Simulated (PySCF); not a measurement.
Whose spectrum? (nanographene)

All values: TDDFT CAM-B3LYP/6-31G*, gas phase, PySCF SCF with an in-house response code, fitting set def2-universal-JFIT up to Ne and JKFIT beyond, grid level 1 (kernel 0), vertical, one conformer each, geometries GFN2-xTB; core orbitals frozen in the response, virtual orbitals above 1.5 Eh left out. The lowest 6 singlets were sought, and the brightest is taken among them. The runs took 6 to 70 CPU minutes each on shared server CPUs.

Some members have small gaps, where a closed-shell solution may not be the ground state.

One system has its HOMO at -5.46 eV, its LUMO at -1.60 eV and these singlet states:

```
state    eV      f
   S1  2.34  0.278
   S2  2.93  0.002
   S3  3.18  0.000
   S4  3.30  0.000
   S5  3.77  0.000
   S6  3.97  0.000
```

Q: Which is it?
A. c1cc2ccc3cc4ccc5ccc6ccc7cc8ccc1c1c2c3c2c4c5c6c7c2c81 (C32H14)
B. c1cc2ccc3ccc4ccc5ccc6ccc1c1c2c3c4c5c61 (C24H12)
C. c1cc2ccc3cc4cc5ccc6ccc7ccc8cc9cc%10ccc1c1c2c3c2c4c3c5c6c7c8c3c9c2c%101 (C40H16)
D. c1cc2ccc3cc4cc5cc6ccc7ccc8ccc9cc%10cc%11cc%12ccc1c1c2c3c2c4c3c5c4c6c7c8c9c4c%10c3c%11c2c%121 (C48H18)

A: C.

Q: How do the candidates compare?

A: 
```
                                                                                      system  HOMO / eV  LUMO / eV  S1 / eV  f(S1)  brightest state sought / eV
c1cc2ccc3cc4cc5cc6ccc7ccc8ccc9cc%10cc%11cc%12ccc1c1c2c3c2c4c3c5c4c6c7c8c9c4c%10c3c%11c2c%121      -5.12      -2.02     1.78  0.258                         1.78
                      c1cc2ccc3cc4cc5ccc6ccc7ccc8cc9cc%10ccc1c1c2c3c2c4c3c5c6c7c8c3c9c2c%101      -5.46      -1.60     2.34  0.278                         2.34
                                        c1cc2ccc3cc4ccc5ccc6ccc7cc8ccc1c1c2c3c2c4c5c6c7c2c81      -5.93      -1.05     3.09  0.227                         4.29
                                                      c1cc2ccc3ccc4ccc5ccc6ccc1c1c2c3c4c5c61      -6.58      -0.31     3.56  0.000                         4.72
```

Hardware for the timed run behind this: 4 threads of Arm Neoverse N1. The host was shared with other jobs.
